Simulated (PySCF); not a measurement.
# 4-(methylthio)benzonitrile (CSc1ccc(C#N)cc1, C8H7NS)

Molfile (atoms numbered from 1):
```
C8H7NS
     RDKit          3D

 17 17  0  0  0  0  0  0  0  0999 V2000
    3.0986    0.3139   -0.2008 C   0  0  0  0  0  0  0  0  0  0  0  0
    2.1550   -1.1615    0.2037 S   0  0  0  0  0  0  0  0  0  0  0  0
    0.5094   -0.5702    0.3328 C   0  0  0  0  0  0  0  0  0  0  0  0
    0.1257    0.7653    0.1489 C   0  0  0  0  0  0  0  0  0  0  0  0
   -1.2081    1.1342    0.2727 C   0  0  0  0  0  0  0  0  0  0  0  0
   -2.1872    0.1811    0.5822 C   0  0  0  0  0  0  0  0  0  0  0  0
   -3.5587    0.5654    0.7080 C   0  0  0  0  0  0  0  0  0  0  0  0
   -4.6710    0.8786    0.8098 N   0  0  0  0  0  0  0  0  0  0  0  0
   -1.8033   -1.1581    0.7673 C   0  0  0  0  0  0  0  0  0  0  0  0
   -0.4747   -1.5256    0.6439 C   0  0  0  0  0  0  0  0  0  0  0  0
    3.0398    1.0678    0.5976 H   0  0  0  0  0  0  0  0  0  0  0  0
    4.1408   -0.0210   -0.2919 H   0  0  0  0  0  0  0  0  0  0  0  0
    2.7838    0.7492   -1.1604 H   0  0  0  0  0  0  0  0  0  0  0  0
    0.8634    1.5305   -0.0927 H   0  0  0  0  0  0  0  0  0  0  0  0
   -1.4990    2.1762    0.1279 H   0  0  0  0  0  0  0  0  0  0  0  0
   -2.5589   -1.9077    1.0088 H   0  0  0  0  0  0  0  0  0  0  0  0
   -0.1856   -2.5693    0.7892 H   0  0  0  0  0  0  0  0  0  0  0  0
  1  2  1  0
  2  3  1  0
  3  4  1  0
  4  5  2  0
  5  6  1  0
  6  7  1  0
  7  8  3  0
  6  9  2  0
  9 10  1  0
 10  3  2  0
  1 11  1  0
  1 12  1  0
  1 13  1  0
  4 14  1  0
  5 15  1  0
  9 16  1  0
 10 17  1  0
M  END
```

Theory: PySCF 2.14.0, quadratic response CAM-B3LYP/aug-cc-pVDZ first hyperpolarisability, Taylor convention, gas phase. Geometry: PBE0-D3(BJ)/def2-SVP.

(1) What is the first hyperpolarisability, and how does it disperse?

(2) Which lowest excitations, dipole and polarisabilities go with it?

Answers

(1) In au, Taylor convention; the vector part is βᵢ = ⅓ Σⱼ (βᵢⱼⱼ + βⱼᵢⱼ + βⱼⱼᵢ); β∥ is 3/5 of the vector part along the dipole, the dipole points from − to +:
| process | λ (nm) | β vector norm | β∥ | β HRS | depolarisation ratio |
| --- | --- | --- | --- | --- | --- |
| static β(0;0,0) | ∞ | 849.4 | 502.5 | 389.2 | 3.77 |
| second harmonic β(−2ω;ω,ω) | 1907 | 952.1 | 563.0 | 433.5 | 3.85 |
| Pockels β(−ω;ω,0) | 1907 | 881.7 | 521.5 | – | – |
| second harmonic β(−2ω;ω,ω) | 1064 | 1259.6 | 744.4 | 565.1 | 4.04 |
| Pockels β(−ω;ω,0) | 1064 | 960.0 | 567.7 | – | – |

(2) S1 4.74 eV (f = 0.290); S2 4.82 eV (f = 0.189); S3 5.37 eV (f = 0.000); dipole 5.45 D; isotropic α 127.1 au static, 127.7 au at 1907 nm, 129.3 au at 1064 nm, 129.8 au at 953.5 nm, 137.2 au at 532 nm.

The PySCF run behind this (17 atoms in its input) took 2.8 min of wall time on one thread of Arm Neoverse V1, with a peak memory of 1.3 GiB. The host was shared with other jobs, which can slow a run.
